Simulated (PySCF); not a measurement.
Isomers of C4H8F2OSi, mass 138.031 u with the commonest isotopes. Level of theory: CAM-B3LYP/def2-SVPD in PySCF (dipole) on a GFN2-xTB geometry, gas phase. One conformer each, none proved a minimum here; rigid rotors.

Task: Order these by rotational constant A, largest first.
A. `[CH3:1][C@@H:2]([F:3])[Si@@H:4]([CH:5]=[O:6])[CH2:7][F:8]` with C1–C2–Si4–C5 -61°, C2–Si4–C5–O6 113°, C2–Si4–C7–F8 51°
B. `[CH3:1][O:2][Si@@H:3]([F:4])[CH2:5]/[CH:6]=[CH:7]/[F:8]` with C1–O2–Si3–F4 57°, O2–Si3–C5–C6 -175°, Si3–C5–C6–C7 -111°
C. `[F:1][CH2:2][O:3][C@@H:4]1[SiH2:5][CH2:6][C@H:7]1[F:8]` with F1–C2–O3–C4 -83°, C2–O3–C4–Si5 169°, O3–C4–Si5–C6 -130°, C4–Si5–C6–C7 11°, Si5–C6–C7–F8 -133°, O3–C4–C7–C6 131°

Result: B (4798 MHz), C (2477 MHz), A (1576 MHz).

Task: Order these by rotational constant B, smallest first.
A. `[CH3:1][C@@H:2]([F:3])[Si@@H:4]([CH:5]=[O:6])[CH2:7][F:8]` with C1–C2–Si4–C5 -61°, C2–Si4–C5–O6 113°, C2–Si4–C7–F8 51°
B. `[F:1][CH2:2][O:3][C@@H:4]1[SiH2:5][CH2:6][C@H:7]1[F:8]` with F1–C2–O3–C4 -83°, C2–O3–C4–Si5 169°, O3–C4–Si5–C6 -130°, C4–Si5–C6–C7 11°, Si5–C6–C7–F8 -133°, O3–C4–C7–C6 131°
C. `[CH3:1][O:2][Si@@H:3]([F:4])[CH2:5]/[CH:6]=[CH:7]/[F:8]` with C1–O2–Si3–F4 57°, O2–Si3–C5–C6 -175°, Si3–C5–C6–C7 -111°

Result: C (641.5 MHz), B (1246 MHz), A (1370 MHz).

Task: Order these by dipole moment, smallest first.
A. `[F:1][CH2:2][O:3][C@@H:4]1[SiH2:5][CH2:6][C@H:7]1[F:8]` with F1–C2–O3–C4 -83°, C2–O3–C4–Si5 169°, O3–C4–Si5–C6 -130°, C4–Si5–C6–C7 11°, Si5–C6–C7–F8 -133°, O3–C4–C7–C6 131°
B. `[CH3:1][O:2][Si@@H:3]([F:4])[CH2:5]/[CH:6]=[CH:7]/[F:8]` with C1–O2–Si3–F4 57°, O2–Si3–C5–C6 -175°, Si3–C5–C6–C7 -111°
C. `[CH3:1][C@@H:2]([F:3])[Si@@H:4]([CH:5]=[O:6])[CH2:7][F:8]` with C1–C2–Si4–C5 -61°, C2–Si4–C5–O6 113°, C2–Si4–C7–F8 51°

Result: C (0.70 D), A (2.33 D), B (3.04 D).

```csv
SMILES,point group,Ia (u·Å²),Ib (u·Å²),Ic (u·Å²),κ,μa (D),μb (D),μc (D)
CO[Si@@H](F)C/C=C/F,C1,105.32,787.79,844.78,-0.98,2.35,1.88,0.46
FCO[C@@H]1[SiH2]C[C@H]1F,C1,204.01,405.71,541.38,-0.60,1.64,1.47,0.77
C[C@@H](F)[Si@@H](C=O)CF,C1,320.73,368.94,547.16,0.37,0.03,0.60,0.36
```

Timing: 3 timed runs behind this (TDDFT CAM-B3LYP/def2-SVPD; inputs of 16 atoms) took 67 s to 2.2 min of wall time each, on one thread of Arm Neoverse N1 or Arm Neoverse V2. The hosts were shared with other jobs, which can slow a run.
